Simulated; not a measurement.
Input:

Input:
```yaml
crystal:
  periodic: [false, false, false]
  atoms:
    - {symbol: Ge, position_ang: [0.01490925, -0.00173331, -0.04323745]}
    - {symbol: H, position_ang: [-1.12847948, -1.21083991, -0.61054052]}
    - {symbol: H, position_ang: [0.45515795, -0.83933470, 1.23571956]}
    - {symbol: H, position_ang: [-1.09840494, 0.91411704, 0.62972293]}
    - {symbol: H, position_ang: [1.29463033, 1.19152362, 0.12869629]}
basis:
  gaussian:
    orbitals: cc-pVQZ
hamiltonian:
  xc: pbe
total_charge: -1
magnetization: {spin_polarized: true, initial_magnetization: 1}
correlation: {method: rpa, electrons: outside_noble_gas}
```

Which total energy does the run end on?

-2077.97301 Eh (RPA@PBE/cc-pVQZ). The basis has 188 functions.
